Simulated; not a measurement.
Reactions of `NCO[SiH2]Cl`.

Isolated molecules relaxed with PBE0-D4/def2-TZVP; ΔE leaves out vibrations. CCSD(T)/CBS is the MP2 limit (def2-TZVPP, def2-QZVPP) plus CCSD(T) − MP2 in def2-TZVPP, frozen cores. This one scheme is used for every species. Functionals use def2-TZVPP. Each species was taken in one conformer, which may not be the lowest.

| reaction | ωB97M-V (kJ/mol) | CCSD(T)/CBS(def2) (kJ/mol) |
| --- | --- | --- |
| `NCO[SiH2]Cl` + `CBNC[SiH3]` → `[SiH3]CN[SiH2]Cl` + `CBOCN` | 49 | 50 |
| `NCO[SiH2]Cl` + `BCCB` → `BCC[SiH2]Cl` + `BOCN` | -30 | -31 |
| `NCO[SiH2]Cl` + SiH₄ → `[SiH3]CO[SiH2]Cl` + NH₃ | -20 | -24 |
| `NCO[SiH2]Cl` + `F[Si](F)(Cl)O[SiH3]` → `F[Si](F)(Cl)O[SiH2]Cl` + `NCO[SiH3]` | 5 | 5 |
| `NCO[SiH2]Cl` + `C[SiH](S)C=O` → `C[SiH](S)[SiH2]Cl` + `NCOC=O` | 45 | 47 |

Largest T1 diagnostic: 0.015, for `NCOC=O`.

Wall times of runs on species here: CCSD(T)/def2-TZVPP single point (16 runs), 1 s to 7.6 min each. They ran on 2 to 4 threads of various AMD EPYC, Arm Neoverse and Intel Xeon processors (where recorded), plus one NVIDIA H100 GPU for one of the runs. Some shared hosts and GPUs; development build.
